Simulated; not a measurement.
## Nudged elastic band run: BClH3MgN

Input:

```yaml
crystal:
  periodic: [false, false, false]
  atoms:
    - { symbol: B, position_ang: [-0.005607, 1.117952, 0.022782] }
    - { symbol: "N", position_ang: [0.944202, 0.103025, -0.07296] }
    - { symbol: Mg, position_ang: [-0.303779, -1.368906, -0.00654] }
    - { symbol: Cl, position_ang: [-1.561713, -3.200918, 0.057238] }
    - { symbol: H, position_ang: [0.16903, 2.302313, 0.037335] }
    - { symbol: H, position_ang: [-1.176255, 0.710955, 0.104927] }
    - { symbol: H, position_ang: [1.934122, 0.335569, -0.142782] }
magnetization:
  spin_polarized: true
basis:
  gaussian: { orbitals: def2-mTZVP }
hamiltonian:
  xc: blyp
neb:
  order_check: false
  images: 5
  f_tol: 0.03
  max_iterations: 60
  final_atoms:
    - { symbol: B, position_ang: [-0.18030276, 0.61596056, 0.02805545] }
    - { symbol: "N", position_ang: [1.21071279, 0.74784288, -0.08191278] }
    - { symbol: Mg, position_ang: [-1.3170773, -1.36201021, 0.07551329] }
    - { symbol: Cl, position_ang: [-2.48269117, -3.29028784, 0.12671676] }
    - { symbol: H, position_ang: [-0.78399543, 1.65546694, 0.0989528] }
    - { symbol: H, position_ang: [1.87233968, -0.02253005, -0.1482791] }
    - { symbol: H, position_ang: [1.68101419, 1.65554771, -0.09904642] }
  initial_path:
    images:
      - { positions_ang: [[-0.005607, 1.117952, 0.022782], [0.944202, 0.103025, -0.07296], [-0.303779, -1.368906, -0.00654], [-1.561713, -3.200918, 0.057238], [0.16903, 2.302313, 0.037335], [-1.176255, 0.710955, 0.104927], [1.934122, 0.335569, -0.142782]] }
      - { positions_ang: [[-0.06770136, 1.17345309, 0.03325462], [0.848053, 0.13500456, -0.05192648], [-0.18504954, -1.44693272, 0.08369574], [-1.62091401, -3.03216074, -0.00717911], [0.19272573, 2.32429038, -0.01233036], [-0.99991674, 0.49007962, 0.11601636], [1.83280291, 0.3562558, -0.16153077]] }
      - { positions_ang: [[-0.12979572, 1.22895418, 0.04372724], [0.75190401, 0.16698411, -0.03089296], [-0.06632009, -1.52495944, 0.17393148], [-1.68011501, -2.86340348, -0.07159622], [0.21642146, 2.34626776, -0.06199571], [-0.82357848, 0.26920425, 0.12710572], [1.73148383, 0.37694261, -0.18027955]] }
      - { positions_ang: [[-0.19189008, 1.28445527, 0.05419987], [0.65575501, 0.19896367, -0.00985944], [0.05240937, -1.60298616, 0.26416722], [-1.73931602, -2.69464622, -0.13601334], [0.24011718, 2.36824515, -0.11166107], [-0.64724022, 0.04832887, 0.13819508], [1.63016474, 0.39762941, -0.19902832]] }
      - { positions_ang: [[-0.18802764, 1.0616237, 0.04548506], [0.84074094, 0.38192341, -0.03387722], [-0.40408618, -1.52266084, 0.20128258], [-1.98710774, -2.89319343, -0.04843664], [-0.10125369, 2.13065241, -0.04145644], [0.19261975, 0.02470923, 0.04270369], [1.64711456, 0.81693551, -0.16570102]] }
      - { positions_ang: [[-0.1841652, 0.83879213, 0.03677025], [1.02572687, 0.56488314, -0.057895], [-0.86058174, -1.44233553, 0.13839793], [-2.23489945, -3.09174063, 0.03914006], [-0.44262456, 1.89305968, 0.02874818], [1.03247971, 0.00108959, -0.05278771], [1.66406437, 1.23624161, -0.13237372]] }
      - { positions_ang: [[-0.18030276, 0.61596056, 0.02805545], [1.21071279, 0.74784288, -0.08191278], [-1.3170773, -1.36201021, 0.07551329], [-2.48269117, -3.29028784, 0.12671676], [-0.78399543, 1.65546694, 0.0989528], [1.87233968, -0.02253005, -0.1482791], [1.68101419, 1.65554771, -0.09904642]] }
```

Command:

```bash
$ dft run input.yaml --threads 2 --pin off --max-ram 3072MiB --backend cpu --events-out ev --progress --plain --runs-dir out
```

Output, in part (warnings, iteration lines, the closing report on the highest movable image, with atoms numbered from 0):

```
NEB end point (image 0): max|allowed force component| = 8.033e-3 eV/Å (the criterion of neb.relax_end_points is 1.000e-2)
NEB end point (image 6): max|allowed force component| = 1.687e-2 eV/Å (the criterion of neb.relax_end_points is 1.000e-2)
NEB iter   1: max|band force component| = 1.068e2 eV/Å  barrier→ = 17.4018 eV  barrier← = 16.5207 eV  Δτ_max = 0.2000 Å  (274 SCF iters)
NEB iter   2: max|band force component| = 2.558e1 eV/Å  barrier→ = 6.7442 eV  barrier← = 5.8631 eV  Δτ_max = 0.2000 Å  (175 SCF iters)
NEB iter   3: max|band force component| = 1.519e1 eV/Å  barrier→ = 5.4928 eV  barrier← = 4.6117 eV  Δτ_max = 0.2000 Å  (171 SCF iters)
NEB iter   4: max|band force component| = 5.293e0 eV/Å  barrier→ = 4.7697 eV  barrier← = 3.8886 eV  Δτ_max = 0.1957 Å  (167 SCF iters)
NEB iter   5: max|band force component| = 2.310e0 eV/Å  barrier→ = 4.1410 eV  barrier← = 3.2599 eV  Δτ_max = 0.1935 Å  (161 SCF iters)
NEB iter   6: max|band force component| = 1.647e0 eV/Å  barrier→ = 3.6762 eV  barrier← = 2.7951 eV  Δτ_max = 0.1946 Å  (162 SCF iters)
NEB iter   7: max|band force component| = 1.390e0 eV/Å  barrier→ = 3.5102 eV  barrier← = 2.6290 eV  Δτ_max = 0.1967 Å  (165 SCF iters)
NEB iter   8: max|band force component| = 4.490e0 eV/Å  barrier→ = 3.7385 eV  barrier← = 2.8574 eV  Δτ_max = 0.0985 Å  (176 SCF iters)
NEB iter   9: max|band force component| = 5.329e-1 eV/Å  barrier→ = 3.4730 eV  barrier← = 2.5919 eV  Δτ_max = 0.1039 Å  (163 SCF iters)
NEB iter  10: max|band force component| = 1.602e0 eV/Å  barrier→ = 3.6141 eV  barrier← = 2.7330 eV  CI = image 4  Δτ_max = 0.2000 Å  (159 SCF iters)
NEB iter  11: max|band force component| = 8.417e-1 eV/Å  barrier→ = 3.6620 eV  barrier← = 2.7809 eV  CI = image 4  Δτ_max = 0.1084 Å  (166 SCF iters)
NEB iter  12: max|band force component| = 8.577e-1 eV/Å  barrier→ = 3.5684 eV  barrier← = 2.6873 eV  CI = image 4  Δτ_max = 0.0565 Å  (164 SCF iters)
NEB iter  13: max|band force component| = 7.364e-1 eV/Å  barrier→ = 3.5289 eV  barrier← = 2.6478 eV  CI = image 4  Δτ_max = 0.1145 Å  (167 SCF iters)
NEB iter  14: max|band force component| = 4.888e-1 eV/Å  barrier→ = 3.4705 eV  barrier← = 2.5894 eV  CI = image 4  Δτ_max = 0.1135 Å  (163 SCF iters)
NEB iter  15: max|band force component| = 5.139e-1 eV/Å  barrier→ = 3.4344 eV  barrier← = 2.5533 eV  CI = image 4  Δτ_max = 0.0419 Å  (161 SCF iters)
NEB iter  16: max|band force component| = 2.921e-1 eV/Å  barrier→ = 3.4166 eV  barrier← = 2.5355 eV  CI = image 4  Δτ_max = 0.0365 Å  (160 SCF iters)
NEB iter  17: max|band force component| = 8.143e-2 eV/Å  barrier→ = 3.4130 eV  barrier← = 2.5319 eV  CI = image 4  Δτ_max = 0.0343 Å  (160 SCF iters)
NEB iter  18: max|band force component| = 8.952e-2 eV/Å  barrier→ = 3.4120 eV  barrier← = 2.5308 eV  CI = image 4  Δτ_max = 0.0173 Å  (161 SCF iters)
NEB iter  19: max|band force component| = 4.908e-2 eV/Å  barrier→ = 3.4114 eV  barrier← = 2.5303 eV  CI = image 4  Δτ_max = 0.0345 Å  (161 SCF iters)
NEB iter  20: max|band force component| = 3.836e-2 eV/Å  barrier→ = 3.4109 eV  barrier← = 2.5298 eV  CI = image 4  Δτ_max = 0.0262 Å  (161 SCF iters)
NEB iter  21: max|band force component| = 4.706e-2 eV/Å  barrier→ = 3.4107 eV  barrier← = 2.5296 eV  CI = image 4  Δτ_max = 0.0083 Å  (161 SCF iters)
NEB iter  22: max|band force component| = 1.727e-2 eV/Å  barrier→ = 3.4107 eV  barrier← = 2.5296 eV  CI = image 4  Δτ_max = 0.0000 Å  (302 SCF iters)
Total energy: -20182.11656553 eV, -741.6791038534 hartree
Atom 0 at     0.064310     0.733865     0.098460 Å, force    -0.001254     0.000058     0.003018 eV/Å
Atom 1 at     1.456576     0.552355     0.146497 Å, force    -0.004460     0.003980     0.001510 eV/Å
Atom 2 at    -1.117157    -1.290096     0.139902 Å, force     0.000857     0.000095    -0.001779 eV/Å
Atom 3 at    -2.409023    -3.111468     0.303240 Å, force     0.001171     0.002809     0.000744 eV/Å
Atom 4 at    -0.587814     1.744943     0.046846 Å, force     0.000390    -0.001482     0.001177 eV/Å
Atom 5 at     0.589165    -0.067120    -0.816537 Å, force    -0.000314    -0.006291    -0.005463 eV/Å
Atom 6 at     2.003943     1.437511     0.081591 Å, force     0.003610     0.000831     0.000793 eV/Å
Dipole moment:     0.244442     0.596257    -0.170229 e Å
```

It converged. Neighbouring images differ by up to 1.9 eV, so the band resolves the path poorly. A vibrational analysis at the climbing image gives one clearly imaginary mode, 1429i cm⁻¹: a first-order saddle point. The orbitals stay closed-shell, which can raise the energy where a bond breaks towards radicals; this wasn't checked here.

Final band (atoms are numbered from 1 in the order of the input):

```json
{"image": "0", "path coordinate (Å)": "0.00", "energy (kJ/mol)": "0.0", "B1–H6 (Å)": "1.24", "N2–Mg3 (Å)": "1.93", "N2–H6 (Å)": "2.21"}
{"image": "1", "path coordinate (Å)": "0.90", "energy (kJ/mol)": "17.6", "B1–H6 (Å)": "1.24", "N2–Mg3 (Å)": "1.98", "N2–H6 (Å)": "2.19"}
{"image": "2", "path coordinate (Å)": "1.80", "energy (kJ/mol)": "120.4", "B1–H6 (Å)": "1.26", "N2–Mg3 (Å)": "2.42", "N2–H6 (Å)": "2.15"}
{"image": "3", "path coordinate (Å)": "2.70", "energy (kJ/mol)": "203.3", "B1–H6 (Å)": "1.29", "N2–Mg3 (Å)": "3.09", "N2–H6 (Å)": "2.08"}
{"image": "4", "path coordinate (Å)": "3.60", "energy (kJ/mol)": "329.1", "B1–H6 (Å)": "1.32", "N2–Mg3 (Å)": "3.17", "N2–H6 (Å)": "1.44"}
{"image": "5", "path coordinate (Å)": "4.44", "energy (kJ/mol)": "145.2", "B1–H6 (Å)": "1.89", "N2–Mg3 (Å)": "3.09", "N2–H6 (Å)": "1.02"}
{"image": "6", "path coordinate (Å)": "5.28", "energy (kJ/mol)": "85.0", "B1–H6 (Å)": "2.16", "N2–Mg3 (Å)": "3.30", "N2–H6 (Å)": "1.02"}
```

The run took 6.5 min on 2 threads of Arm Neoverse N1 (shared host), peak memory 0.17 GiB.
